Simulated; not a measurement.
`C=NB[SeH]`. Total charge 0; spin multiplicity 1.

Cartesian coordinates in Å:
```
C -0.9636 -0.5439 1.4247
N -0.2065 -0.1024 0.5479
B 0.6131 0.3816 -0.4161
Se 0.2336 -0.0156 -2.2989
H -0.7931 -1.5201 1.8913
H -1.8340 0.0241 1.7704
H 1.5592 1.0443 -0.1210
H 1.3912 0.7319 -2.7983
```

Q: What are the harmonic wavenumbers in cm⁻¹ at PBE0-D4/def2-TZVP (finite differences of forces, unscaled)? (An estimate is asked.)

A: The calculation gave: 101, 140, 272, 390, 496, 633, 762, 815, 976, 1076, 1187, 1189, 1534, 1960, 2461, 2648, 3027, 3098.

Q: Is this a minimum?

A: Yes, all 18 modes are real.

Q: Give the ideal-gas thermochemistry at 298.15 K and 1 bar (rigid rotor, harmonic oscillator; point group Cs, symmetry number 1).

A: Zero-point energy 136.2 kJ/mol; H(298) − E = 153.5 kJ/mol; entropy 320.6 J/(mol·K), of which translation 168.5, rotation 107.7, vibration 44.3; G(298) − E = 57.9 kJ/mol.

Q: Rotational constants (cm⁻¹)?

A: 0.8253, 0.06351, 0.05971.

Wall times of runs on this molecule (8 atoms): PBE0-D4/def2-TZVP relaxation, 45 s; PBE0-D4/def2-TZVP vibrational analysis, 2.5 min. They ran on 2 threads of Arm Neoverse V1. The hosts were shared with other jobs. The program was a development build.
